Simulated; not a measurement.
Problem. Ac2+, configuration [Rn] 7s1 (the NIST ground configuration). Method: Dirac Kohn-Sham, LDA (Slater exchange, Perdew-Wang correlation), spin-unpolarised, spherical densities, finite nucleus; Fermi nuclear charge, rms radius 5.6697 fm; computed with a radial shooting solver on a logarithmic mesh with Libxc functionals. Some entries of the table are withheld. Estimate them.

| orbital | occ. | eigenvalue (Ry) | <1/r> (bohr^-1) | <r^2> (bohr^2) |
|---|---|---|---|---|
| 1s1/2 | 2 | -7841.686 | 115.5 | 0.0002878 |
| 2s1/2 | 2 | -1447.223 | 29.01 | 0.004262 |
| 2p1/2 | 2 | -1395.596 | (1) | 0.002953 |
| 2p3/2 | 4 | -1157.013 | (2) | 0.004122 |
| 3s1/2 | 2 | -361.5851 | 10.59 | 0.02756 |
| 3p1/2 | 2 | -337.8129 | 10.51 | 0.02481 |
| 3p3/2 | 4 | -283.3476 | 8.645 | 0.03099 |
| 3d3/2 | 4 | -244.6423 | 8.551 | 0.02336 |
| 3d5/2 | 6 | -233.3941 | 8.162 | 0.02501 |
| 4s1/2 | 2 | -90.53462 | 4.533 | (3) |
| 4p1/2 | 2 | -79.88897 | 4.428 | 0.1291 |
| 4p3/2 | 4 | -65.91756 | 3.782 | 0.1578 |
| 4d3/2 | 4 | -48.66365 | 3.600 | 0.1589 |
| 4d5/2 | 6 | -46.07224 | 3.463 | 0.1682 |
| 4f5/2 | 6 | -23.43729 | 3.180 | 0.1666 |
| 4f7/2 | 8 | -22.78449 | 3.129 | 0.1714 |
| 5s1/2 | 2 | -20.25313 | 1.985 | 0.5713 |
| 5p1/2 | 2 | -16.22653 | 1.873 | 0.6276 |
| 5p3/2 | 4 | -13.06995 | 1.635 | 0.7702 |
| 5d3/2 | 4 | -7.17765 | 1.404 | 1.015 |
| 5d5/2 | 6 | -6.72121 | 1.354 | 1.081 |
| 6s1/2 | 2 | -4.00882 | 0.8302 | 2.837 |
| 6p1/2 | 2 | -2.87823 | 0.7329 | 3.583 |
| 6p3/2 | 4 | -2.36388 | 0.6405 | 4.529 |
| 7s1/2 | 1 | -1.09728 | 0.3451 | (4) |
| 6d3/2 | 0 | -1.09203 | 0.4437 | 9.246 |
| 6d5/2 | 0 | -1.04954 | 0.4281 | 9.870 |
| 7p1/2 | 0 | (5) | (6) | 20.33 |
| 7p3/2 | 0 | (7) | (8) | 24.32 |

Solution. 
(1) 2p1/2 <1/r> (bohr^-1): 28.99
(2) 2p3/2 <1/r> (bohr^-1): 21.93
(3) 4s1/2 <r^2> (bohr^2): 0.1290
(4) 7s1/2 <r^2> (bohr^2): 15.03
(5) 7p1/2 eigenvalue (Ry): -0.83024
(6) 7p1/2 <1/r> (bohr^-1): 0.2960
(7) 7p3/2 eigenvalue (Ry): -0.74059
(8) 7p3/2 <1/r> (bohr^-1): 0.2700

Time and hardware: the run behind this took 0.21 s of wall time on one thread (processor not recorded).
